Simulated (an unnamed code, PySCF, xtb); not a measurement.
Breaking the Br1–Br2 bond in Br2 (multiplicity 1 held). Energies count from the point at 2.316 Å.


| level | energy at R = 9.263 Å (kcal/mol) |
|---|---|
| GFN2-xTB | 47.05 |
| R-HF/3-21G | 129.21 |
| R-PBE/cc-pVTZ | 78.83 |
| U-r2SCAN/cc-pVTZ | 53.04 |
| R-B3LYP/cc-pVTZ | 88.73 |
| U-B3LYP/cc-pVTZ | 48.78 |
| R-wB97X-V/cc-pVTZ | 137.66 |
| U-CCSD/cc-pVTZ | 42.92 |
| R-CCSD(T)/cc-pVTZ | 33.12 |
| U-CCSD(T)/cc-pVTZ | 46.39 |
| R-CCSDT(Q)/cc-pVTZ | 45.22 |
| CASSCF(14,8)/cc-pVTZ | 35.87 |
| FIC-MRCISD on CASSCF(14,8)/cc-pVTZ | 44.34 |
| FIC-MRCISD+Q on CASSCF(14,8)/cc-pVTZ | 45.63 |

The rows run from 33.12 (R-CCSD(T)/cc-pVTZ) to 137.66 kcal/mol (R-wB97X-V/cc-pVTZ). CCSD(T) on a closed-shell reference turns over as a bond is pulled apart, so its 33.12 (against 46.39 for U-CCSD(T) and 45.63 for FIC-MRCISD+Q) is a failure of the method and not the bond's true energy. The 3 R-functionals in cc-pVTZ without D3 or D4 span 58.84, from R-PBE to R-wB97X-V.

Restricted levels (R-, RO-) in cc, def2 and unpolarised 6-31G sets keep to the state of the molecule at rest. Unrestricted levels (U-) break spin symmetry where that is lower. Active spaces are followed from rest. Levels need not reach the same state.

Cores are frozen in the correlated methods. Filled d and f shells under p-block atoms count as core. Rows in 3-21G carry no dispersion term and start afresh at each structure; the Pople sets are all-electron and without relativity.

Doubts at one or more of the structures used: a restricted determinant that unrestricted orbitals would lower (R-HF/3-21G, R-PBE/cc-pVTZ, R-B3LYP/cc-pVTZ, R-wB97X-V/cc-pVTZ, R-CCSD(T)/cc-pVTZ, R-CCSDT(Q)/cc-pVTZ); a spin-contaminated determinant (U-r2SCAN/cc-pVTZ, U-B3LYP/cc-pVTZ, U-CCSD/cc-pVTZ, U-CCSD(T)/cc-pVTZ); other coupled-cluster roots lie near (R-CCSD(T)/cc-pVTZ, R-CCSDT(Q)/cc-pVTZ).

Run with the unnamed code with Gaussian orbitals; PySCF for 3-21G rows; xtb for the GFN methods.  The GFN methods have no spin term and hold the electronic entropy of 300 K.
